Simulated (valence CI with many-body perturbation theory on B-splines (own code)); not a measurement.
Pa60+: calculated level list

Computed by relativistic CI+MBPT: three valence electrons over a frozen Dirac-Fock core [Ar] 3d10, a basis of 11 s, 11 p, 10 d, 8 f, 5 g, 2 h functions for each j, with the one-electron correlation potential Σ1 (screened to all orders), the two-electron term Σ2, the three-electron term Σ3, Breit, model QED; selected single and double excitations, second order for the rest, scaled by the run's own slope (own B-spline code, finite nucleus).

The last digits are not significant, and no measured levels were compared; by estimate large intervals hold to a few tenths of a per cent, small ones and those within an open d or f shell to about a per cent.

Levels 1 to 45 of 171, with energies above the lowest level, (4s^2 4p1/2) J=1/2. "Leading %" is the weight of the configuration and term that name the level; weights of strongly mixed levels are sums over their largest components and can fall short. In the jj column 3d3/2^4 stands for four electrons in 3d with j = 3/2. Lifetimes count E1, E2, E3, M1 and M2 decay at the calculated energies, and are blank where another channel may lead or the interval is too uncertain; long ones can be off by a factor of two.

```
No.  Configuration  Term    J  E (eV)  Leading %      g  Lifetime              Leading jj
  1         4s2 4p   2P°  1/2     0.0        100  0.653                4s^2 4p1/2 (100 %)
  2         4s 4p2    4P  1/2   144.4         50  2.083   14.9 ps       4s 4p1/2^2 (99 %)
  3         4s2 4p   2P°  3/2   297.8         99  1.325   3.16 ns       4s^2 4p3/2 (99 %)
  4         4s 4p2    4P  3/2   423.1         89  1.633   30.4 ps  4s 4p1/2 4p3/2 (100 %)
  5         4s 4p2    2D  5/2   434.9         63  1.337   34.7 ps   4s 4p1/2 4p3/2 (99 %)
  6         4s 4p2    2D  3/2   450.6         58  1.003    445 fs   4s 4p1/2 4p3/2 (95 %)
  7         4s 4p2    2P  1/2   453.0         69  1.281    253 fs   4s 4p1/2 4p3/2 (99 %)
  8         4s2 4d    2D  3/2   522.3         95  0.803    176 fs       4s^2 4d3/2 (95 %)
  9         4s2 4d    2D  5/2   581.2         98  1.197   1.25 ps       4s^2 4d5/2 (98 %)
 10            4p3   2P°  3/2   594.1         46  1.315    598 fs    4p1/2^2 4p3/2 (94 %)
 11       4s 4p 4d   4F°  3/2   636.4         77  0.508   5.16 ps   4s 4p1/2 4d3/2 (99 %)
 12       4s 4p 4d   4F°  5/2   647.4         42  1.022   13.0 ps   4s 4p1/2 4d3/2 (98 %)
 13       4s 4p 4d   4D°  1/2   664.9         55  0.414    183 fs   4s 4p1/2 4d3/2 (99 %)
 14       4s 4p 4d   4D°  3/2   667.9         31  1.260    159 fs   4s 4p1/2 4d3/2 (95 %)
 15       4s 4p 4d   4P°  5/2   708.5         39  1.360   1.26 ps  4s 4p1/2 4d5/2 (100 %)
 16       4s 4p 4d   4F°  7/2   717.2         40  1.237   1.54 ps   4s 4p1/2 4d5/2 (98 %)
 17       4s 4p 4d   2F°  5/2   725.2         52  1.032   1.39 ps   4s 4p1/2 4d5/2 (98 %)
 18       4s 4p 4d   2P°  3/2   727.5         38  1.111    841 fs   4s 4p1/2 4d5/2 (95 %)
 19         4s 4p2    4P  5/2   727.9         62  1.440    941 fs       4s 4p3/2^2 (99 %)
 20         4s 4p2    2S  1/2   750.4         68  1.944    358 fs       4s 4p3/2^2 (99 %)
 21         4s 4p2    2P  3/2   754.7         60  1.194    173 fs       4s 4p3/2^2 (99 %)
 22         4p2 4d    2D  3/2   802.9         42  0.780   3.99 ps    4p1/2^2 4d3/2 (99 %)
 23         4s2 4f   2F°  5/2   810.8         98  0.851   1.97 ps       4s^2 4f5/2 (98 %)
 24         4s2 4f   2F°  7/2   830.1         98  1.138   2.57 ps       4s^2 4f7/2 (98 %)
 25         4p2 4d    2D  5/2   872.8         34  1.190   1.30 ps    4p1/2^2 4d5/2 (97 %)
 26            4p3   4S°  3/2   886.7         53  1.442    190 fs    4p1/2 4p3/2^2 (97 %)
 27            4p3   2D°  5/2   888.4         92  1.180    279 fs    4p1/2 4p3/2^2 (92 %)
 28            4p3   2P°  1/2   899.0         94  0.657    243 fs    4p1/2 4p3/2^2 (94 %)
 29       4s 4p 4f    4G  5/2   937.3         66  0.709   1.52 ps   4s 4p1/2 4f5/2 (99 %)
 30       4s 4p 4d   4D°  3/2   945.6         44  1.289    229 fs   4s 4p3/2 4d3/2 (99 %)
 31       4s 4p 4d   4P°  1/2   945.8         84  2.246    255 fs   4s 4p3/2 4d3/2 (99 %)
 32       4s 4p 4d   4D°  5/2   946.1         46  1.236    201 fs   4s 4p3/2 4d3/2 (95 %)
 33       4s 4p 4f    4G  7/2   946.2         41  0.999   1.78 ps   4s 4p1/2 4f5/2 (96 %)
 34       4s 4p 4d   4F°  7/2   951.4         42  1.229    252 fs   4s 4p3/2 4d3/2 (95 %)
 35       4s 4p 4f    2D  5/2   952.2         28  1.058   1.62 ps   4s 4p1/2 4f5/2 (97 %)
 36       4s 4p 4f    4F  3/2   953.0         50  0.642   1.36 ps   4s 4p1/2 4f5/2 (99 %)
 37       4s 4p 4f    4D  7/2   958.4         38  1.219   2.73 ps   4s 4p1/2 4f7/2 (98 %)
 38       4s 4p 4d   2D°  3/2   967.2         61  0.979    132 fs   4s 4p3/2 4d3/2 (93 %)
 39       4s 4p 4f    2G  9/2   967.8         39  1.185   2.98 ps   4s 4p1/2 4f7/2 (99 %)
 40       4s 4p 4f    2G  7/2   971.0         44  1.058   2.49 ps   4s 4p1/2 4f7/2 (98 %)
 41       4s 4p 4f    2D  5/2   972.9         41  1.059   1.91 ps   4s 4p1/2 4f7/2 (94 %)
 42       4s 4p 4d   2F°  5/2   975.2         65  0.951    111 fs   4s 4p3/2 4d3/2 (96 %)
 43       4s 4p 4d   2P°  1/2   975.8         70  0.582    113 fs   4s 4p3/2 4d3/2 (95 %)
 44       4s 4p 4d   4F°  9/2   992.3        100  1.325   7.75 ns  4s 4p3/2 4d5/2 (100 %)
 45       4s 4p 4d   2D°  5/2  1007.5         45  1.352    763 fs   4s 4p3/2 4d5/2 (99 %)
```

The ionisation energy to 4s2 1S_0 of the next ion comes out as 4162.3 eV (NIST: 4161 ± 10 eV (theoretical)). All 171 levels together are meant to be complete up to 1535.5 eV.

Time and hardware: the run behind this took 1.7 min on one thread of Arm Neoverse V1. The host was shared with other jobs, which can slow a run.
